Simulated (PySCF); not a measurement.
Isomers of C10H9F, one GFN2-xTB conformer each. Single-point energies are computed at PBE0/pcSseg-1 (PySCF, gas phase, no added dispersion term), electronic only.

Problem. Rank them by PBE0/pcSseg-1 energy, lowest first (kcal/mol).
A. `[CH2:1]=[CH:2][C:3](=[CH2:4])[C:5]([F:6])=[C:7]1[CH:8]=[CH:9][CH:10]=[CH:11]1` with C1–C2–C3–C4 -160°, C2–C3–C5–F6 -136°
B. `Cc1ccc2c(c1)C(F)=CC2`
C. `c1(C)c(F)c(ccc1)C#CC`
D. `[F:1][C:2]1=[CH:3][c:4]2[cH:5][cH:6][cH:7][cH:8][c:9]2[CH2:10][CH2:11]1` with C2–C3–C4–C5 164°, C8–C9–C10–C11 -147°, C9–C10–C11–C2 -47°, F1–C2–C11–C10 -151°

Solution. D (0.0), B (3.7), C (34.4), A (63.3).

As drawn, the lowest has an aromatic ring, which the highest lacks. GFN2-xTB itself gives, in the same order: 0.0, 0.8, 32.1, 67.7. Both levels put the same isomer lowest; measured from each level's own lowest isomer, the values differ by up to 4.4 kcal/mol (C=CC(=C)C(F)=C1C=CC=C1: 67.7 against 63.3).

Problem. Which frontier levels, dipoles and rotational constants go with these structures?

Solution. 
| SMILES | HOMO (eV, PBE0/pcSseg-1) | LUMO (eV) | dipole (D) | A, B, C (MHz) |
| --- | --- | --- | --- | --- |
| FC1=Cc2ccccc2CC1 | -6.28 | -0.83 | 1.43 | 2662, 796.9, 625.5 |
| Cc1ccc2c(c1)C(F)=CC2 | -6.41 | -0.80 | 1.78 | 2071, 894.5, 629.5 |
| CC#Cc1cccc(C)c1F | -6.59 | -0.85 | 0.81 | 2173, 692.8, 528.8 |
| C=CC(=C)C(F)=C1C=CC=C1 | -6.31 | -2.15 | 1.78 | 1851, 879.2, 679.8 |

Run times: 4 timed runs behind this (PBE0/pcSseg-1 NMR shielding; inputs of 20 atoms) needed 35 to 95 s of wall time each, on one thread of Arm Neoverse N1 or Intel Xeon Platinum 8259CL (where recorded). Some hosts were shared with other jobs, which can slow a run.
